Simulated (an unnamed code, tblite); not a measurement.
Cost and result up the ladder for WS2(OMe)2 (C₂H₆O₂S₂W) (13 atoms). Total charge 0; singlet. Geometry: PBE-D4/def2-SVP.

```xyz
13

W    -0.226    0.197   -0.472
S    -0.432    2.268   -1.050
S    -1.063   -1.006   -2.060
O    -1.177   -0.103    1.111
C    -2.459    0.030    1.687
H    -2.794    1.089    1.645
H    -2.408   -0.294    2.747
H    -3.193   -0.605    1.146
O     1.585   -0.223   -0.265
C     2.797   -0.317   -0.983
H     2.687   -1.016   -1.841
H     3.585   -0.699   -0.301
H     3.099    0.682   -1.364
```

The unnamed code on 4 threads of Intel Xeon Platinum 8259CL on a shared host; xTB runs through tblite. Times are rough, summed over both states, and most runs start from the orbitals of an earlier one. PBE0-D4/def2-TZVP serves as the yardstick here, not as an exact answer. The other state is a doublet.

In the def2 sets W takes a core potential; there is no spin–orbit coupling. The xTB rows come from tblite.

Raw xTB energies of ions are shifted by several eV.

```
                         level  functions  vertical IE (eV)  difference from PBE0-D4/def2-TZVP (eV)                                     remarks
PBE-D4/def2-TZVP (with forces)        274              8.39                                   -0.16                                           –
            BHLYP-D4/def2-TZVP        274              8.49                                   -0.06  spin-contaminated (⟨S²⟩ 0.87) (+1 doublet)
                      GFN1-xTB         55             13.27                                    4.72                                           –
             PBE0-D4/def2-TZVP        274              8.55                                    0.00                                           –
                      GFN2-xTB         49             13.03                                    4.48                                           –
```

Problem. Estimate how long each takes.

Solution. PBE-D4/def2-TZVP (with forces) 20 s; BHLYP-D4/def2-TZVP 36 s; PBE0-D4/def2-TZVP 38 s. On shared hardware such times vary by a factor of up to 3.
